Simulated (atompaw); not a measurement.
## Logarithmic derivatives: californium (Cf), PAW (atompaw)

```
Element                 : Cf
Generator               : atompaw 4.2.0.5
Type                    : PAW
Functional              : LDA (PW92)
Relativity              : scalar-relativistic
Frozen core             : [Xe] 4f14 5d10
Valence charge          : 20
Reference configuration : 5f10 6s2 6p6 6d0 7s2 7p0
Partial waves           : 6s (bound); 7s (bound); 6p (bound); 7p (bound, empty); 6d (bound, empty); 6d channel at 2.75 Ry; 5f (bound); 5f channel at 0.1 Ry
Local potential         : ultrasoft scheme with l = 4 at -0.5 Ry, radius 1.56 bohr
Core correction         : smooth core density matched at 1.45 bohr
Augmentation charge     : sinc compensation charge, radius 1.95 bohr; PAW radius 2.60 bohr; waves and projectors: bloechl
```

The phase is arctan(r·u′/u) with u = r·R(r), unwrapped; energies in Ry, scanned from -6 to 5 Ry. A pole is an energy at which the radial function vanishes at the test radius. The pseudo phase is shifted by a multiple of π to meet the all-electron one at the reference energy, and phase errors are pseudo minus all-electron; the curves can meet again beyond the range given. Levels narrower than the energy grid can be missing from the lists of poles.

For each channel, where are the poles, and over which energies does the pseudopotential scatter like the atom?

| channel | radius (bohr) | reference energy (Ry) | poles, all-electron | poles, pseudo | unbroken range about the reference energy with phases within 0.05 rad | phase error 1 Ry above the reference energy (rad) |
| --- | --- | --- | --- | --- | --- | --- |
| s | 2.62 | -0.31 | -4.06, 3.75 | -4.07, -1.52, 4.32 | -1.3 to 0.4 | +0.065 |
| p | 2.62 | -0.07 | -1.38 | -1.38, 2.21 | below 1.2 | -0.011 |
| d | 2.62 | -0.07 | 1.58 | 1.58 | below 4.6 | -0.000 |
| f | 2.62 | -0.31 | -0.19 | -0.19 | below 2.3 | +0.000 |

Note: ghost state, extra bound levels that the all-electron valence spectrum of the same l lacks: s at -21.0 eV. A true bound ghost makes a file unfit for plane-wave use.

Phases in the f channel:

| E (Ry) | all-electron | pseudo |
| --- | --- | --- |
| -6.00 | 1.423 | 1.423 |
| -5.76 | 1.420 | 1.421 |
| -5.52 | 1.417 | 1.418 |
| -5.28 | 1.414 | 1.415 |
| -5.04 | 1.411 | 1.411 |
| -4.80 | 1.408 | 1.408 |
| -4.56 | 1.404 | 1.404 |
| -4.32 | 1.400 | 1.400 |
| -4.08 | 1.396 | 1.396 |
| -3.84 | 1.391 | 1.391 |
| -3.60 | 1.386 | 1.386 |
| -3.36 | 1.381 | 1.381 |
| -3.12 | 1.375 | 1.375 |
| -2.88 | 1.368 | 1.368 |
| -2.64 | 1.360 | 1.360 |
| -2.40 | 1.352 | 1.352 |
| -2.16 | 1.342 | 1.342 |
| -1.92 | 1.330 | 1.330 |
| -1.68 | 1.316 | 1.316 |
| -1.44 | 1.298 | 1.298 |
| -1.20 | 1.274 | 1.274 |
| -0.96 | 1.236 | 1.236 |
| -0.72 | 1.160 | 1.160 |
| -0.48 | 0.818 | 0.818 |
| -0.24 | -1.474 | -1.474 |
| 0.00 | -1.730 | -1.730 |
| 0.24 | -1.810 | -1.810 |
| 0.48 | -1.863 | -1.863 |
| 0.72 | -1.914 | -1.914 |
| 0.96 | -1.971 | -1.970 |
| 1.20 | -2.042 | -2.041 |
| 1.44 | -2.139 | -2.137 |
| 1.68 | -2.284 | -2.277 |
| 1.92 | -2.514 | -2.498 |
| 2.16 | -2.885 | -2.851 |
| 2.40 | -3.381 | -3.329 |
| 2.64 | -3.822 | -3.771 |
| 2.88 | -4.109 | -4.068 |
| 3.12 | -4.285 | -4.252 |
| 3.36 | -4.399 | -4.371 |
| 3.60 | -4.477 | -4.452 |
| 3.84 | -4.535 | -4.511 |
| 4.08 | -4.579 | -4.556 |
| 4.32 | -4.614 | -4.592 |
| 4.56 | -4.643 | -4.621 |
| 4.80 | -4.668 | -4.645 |

Cost: the atompaw run behind this needed 18 s on one thread (processor not recorded).
